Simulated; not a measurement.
Reaction (substitution at a C–Si bond): `C=C[SiH2][GeH3]` + `OBO` → `C=COBO` + `[SiH3][GeH3]`

Calculated with an electronic-structure code (gas phase, PBE0-D4/def2-TZVP geometries, no zero-point term in ΔE). CBS: MP2 limit from def2 TZ/QZ plus the TZ coupled-cluster correction, frozen cores. This one scheme is used for every species. Functionals use def2-TZVPP. B3LYP here is the variant with VWN-RPA as its local correlation; programs differ in this. For Ge outer-core shells are correlated without core-valence functions, which leaves a few kJ/mol of doubt a bond. Scalar relativity is left out up to krypton. Each species was taken in one conformer, which may not be the lowest.

```json
{"level": "r2SCAN-D4", "ΔE (kJ/mol)": "66.8"}
{"level": "B3LYP-D4", "ΔE (kJ/mol)": "66.9"}
{"level": "PBE", "ΔE (kJ/mol)": "64.2"}
{"level": "PBE0", "ΔE (kJ/mol)": "66.7"}
{"level": "CCSD/def2-TZVPP", "ΔE (kJ/mol)": "71.9"}
{"level": "HF/def2-QZVPP", "ΔE (kJ/mol)": "62.8"}
{"level": "MP2/CBS(def2)", "ΔE (kJ/mol)": "82.5"}
{"level": "CCSD/CBS(def2)", "ΔE (kJ/mol)": "75.2"}
```

(1) What does CCSD(T)/CBS give? (Best estimate.)

Largest T1 diagnostic among the species: 0.013.

## Answers

(1) The program gave: +75.8 kJ/mol. The listed levels differ from it by -9.0, -8.9, -11.6, -9.1, -3.9, -13.0, 6.7, -0.6 kJ/mol.

In def2-TZVPP, CCSD(T) changes the Hartree–Fock value by +9.0 kJ/mol (the triples alone add +0.5 kJ/mol) and MP2 changes it by +15.8 kJ/mol. The D4 term adds +3.5 kJ/mol with B3LYP and +2.0 kJ/mol with PBE0; it sums over pairs of atoms, weighted by their polarisabilities, and B3LYP, whose exchange is more repulsive, gets the larger term.

CCSD(T)/CBS has its own doubt, a few kJ/mol and more with outer-core shells, so smaller differences from it don't rank the levels.

Wall-clock times of runs on species here (6 to 12 atoms): PBE0-D4/def2-TZVPP single point (4 runs), 0.8 to 4.9 s each; r2SCAN-D4/def2-TZVPP single point (4 runs), 1.4 to 6.5 s each; MP2/def2-QZVPP single point (3 runs), 5.5 to 30 s each; CCSD(T)/def2-TZVPP single point (4 runs), 10 s to 3.5 min each. They ran on 2 to 4 threads of various AMD EPYC and Arm Neoverse processors (where recorded). Some hosts were shared with other jobs. The program was a development build.
